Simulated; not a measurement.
Reaction (redistribution): `OPN[SiH3]` + `C=N[SiH2][SbH2]` → `O[PH][SbH2]` + `C=N[SiH2]N[SiH3]`

Calculated with an electronic-structure code (gas phase, PBE0-D4/def2-TZVP geometries, no zero-point term in ΔE). CCSD(T)/CBS adds triple-zeta CCSD(T) − MP2 to the extrapolated MP2 energy (def2 sets, frozen cores). DFT in def2-TZVPP. B3LYP here is the variant with VWN-RPA as its local correlation; programs differ in this. Elements past krypton have def2 core potentials. For Sb outer-core shells are correlated without core-valence functions, which leaves a few kJ/mol of doubt a bond. Each species was taken in one conformer, which may not be the lowest.

`OPN[SiH3]`:

Cartesian coordinates in Å:
```
O 0.821 -2.008 -1.033
P -0.306 -1.464 0.050
N 0.252 0.047 0.563
Si -0.491 1.556 0.145
H 0.472 -1.957 -1.926
H 0.242 -2.217 1.122
H 1.160 0.077 1.008
H -0.655 2.405 1.354
H -1.811 1.230 -0.446
H 0.316 2.330 -0.838
```

`C=N[SiH2][SbH2]`:

```xyz
10

C    -0.489   -1.392    0.919
N    -0.720   -1.209   -0.302
Si   -0.244    0.168   -1.259
Sb    1.069    2.056   -0.074
H    -0.842   -2.305    1.413
H     0.060   -0.682    1.558
H    -1.487    0.755   -1.823
H     0.590   -0.346   -2.375
H     2.084    0.917    0.699
H    -0.020    2.038    1.244
```

`O[PH][SbH2]`:

Cartesian coordinates in Å:
```
O 0.711 0.173 1.515
P 1.167 0.693 0.021
Sb -0.423 -0.461 -1.591
H -0.240 0.113 1.641
H 0.414 1.905 -0.092
H 0.078 -1.998 -1.039
H -1.708 -0.426 -0.456
```

`C=N[SiH2]N[SiH3]`:

```xyz
13

C     1.008    1.742    1.675
N    -0.123    1.332    1.311
Si   -0.477   -0.345    0.986
N    -1.052   -0.573   -0.615
Si   -0.119   -0.874   -2.037
H     1.884    1.088    1.823
H     1.180    2.808    1.867
H     0.751   -1.176    1.154
H    -1.536   -0.735    1.948
H    -2.030   -0.363   -0.759
H    -0.155    0.269   -2.990
H     1.280   -1.098   -1.596
H    -0.611   -2.075   -2.765
```

(1) Is it downhill or uphill in electronic energy at CCSD(T)/CBS, and by how much? (An estimate is asked.)

(2) What do these levels give: r2SCAN-D4, PBE0-D4, B3LYP-D4, PBE0, B3LYP, HF/def2-TZVPP? (Best estimate.)

Largest T1 diagnostic among the species: 0.014.

Results:

(1) Computed: Downhill: ΔE = -0.34 eV.

(2) Computed: r2SCAN-D4 -0.35, PBE0-D4 -0.30, B3LYP-D4 -0.37, PBE0 -0.31, B3LYP -0.38, HF/def2-TZVPP -0.42 eV.

In def2-TZVPP, CCSD(T) changes the Hartree–Fock value by +0.08 eV (the triples alone add +0.01 eV) and MP2 changes it by +0.09 eV.

Wall times of runs on species here (7 to 13 atoms): PBE0-D4/def2-TZVPP single point (4 runs), 2.3 to 13 s each; r2SCAN-D4/def2-TZVPP single point (4 runs), 4 to 20 s each; B3LYP-D4/def2-TZVPP single point (4 runs), 3.8 to 20 s each; PBE0-D4/def2-TZVP relaxation (4 runs), 23 s to 2 min each; CCSD(T)/def2-TZVPP single point (4 runs), 2.2 to 2.7 min each; PBE0-D4/def2-TZVP vibrational analysis (3 runs), 2.9 to 5.1 min each. They ran on 2 to 4 threads of various Arm Neoverse and Intel Xeon processors. The hosts were shared, and the program was a development build.
